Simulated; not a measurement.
Values are calculated unless marked as measured or tabulated.
All-electron atom: Ga2+ in [Ar] 3d9.5 4s1 4d0.5 (fractional occupations, a model configuration). Code: a radial shooting solver on a logarithmic mesh with Libxc functionals. Model: scalar-relativistic Kohn-Sham, OLYP, spin-polarised, spherical densities, point nucleus; open shells are filled with parallel spins first.

Normalised radial functions P(r) = r R(r), r in bohr:

r           4d up
0.002848   0.0000
0.00329    0.0000
0.003799   0.0000
0.004387   0.0000
0.005027   0.0000
0.005805   0.0000
0.006704   0.0000
0.007743   0.0000
0.008942   0.0001
0.01024    0.0001
0.01183    0.0001
0.01366    0.0002
0.01578    0.0003
0.01808    0.0004
0.02088    0.0006
0.02411    0.0009
0.02785    0.0014
0.03216    0.0021
0.03685    0.0029
0.04255    0.0043
0.04914    0.0062
0.05675    0.0088
0.06555    0.0125
0.07509    0.0172
0.08672    0.0239
0.1002     0.0327
0.1157     0.0440
0.1336     0.0582
0.153      0.0745
0.1768     0.0947
0.2041     0.1176
0.2357     0.1423
0.2723     0.1672
0.3119     0.1892
0.3602     0.2084
0.416      0.2206
0.4805     0.2229
0.5549     0.2132
0.6357     0.1917
0.7342     0.1553
0.8479     0.1053
0.9792     0.0422
1.131     -0.0327
1.296     -0.1127
1.496     -0.2048
1.728     -0.3004
1.996     -0.3928
2.286     -0.4680
2.641     -0.5252
3.05      -0.5513
3.522     -0.5420
4.067     -0.4970
4.66      -0.4273
5.382     -0.3371
6.215     -0.2447
7.178     -0.1608
8.289     -0.0927
9.497     -0.0474
10.97     -0.0194
12.67     -0.0065

4d up: eigenvalue -9.725 eV, 1 radial node at r = 1.06 bohr, <r> = 3.77 bohr, 90 % of the charge inside 5.73 bohr.

The calculation behind this took 0.24 s (wall time) on one thread (processor not recorded).
